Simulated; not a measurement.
Species: C3H5N, SMILES `[CH2]C([CH2])=N` (charge 0, multiplicity 3).

**Question.** Give a relaxed geometry from the program with B3LYP-D3(BJ)/def2-TZVP.

**Answer.** This is not unique; one that fits is the end point of this relaxation (other conformers can exist; outside a Z-matrix the atoms follow the SMILES, hydrogens last).
Z-matrix (Å, degrees):
```
C
N 1 1.3472
H 2 1.0227 1 109.32
C 1 1.4142 2 116.63 3 -179.99
H 4 1.0796 1 119.28 2 0.01
H 4 1.0806 5 119.32 1 -179.99
C 1 1.4159 2 122.25 3 0.01
H 7 1.0814 1 121.48 2 -179.99
H 7 1.0815 8 118.00 1 -179.99
```
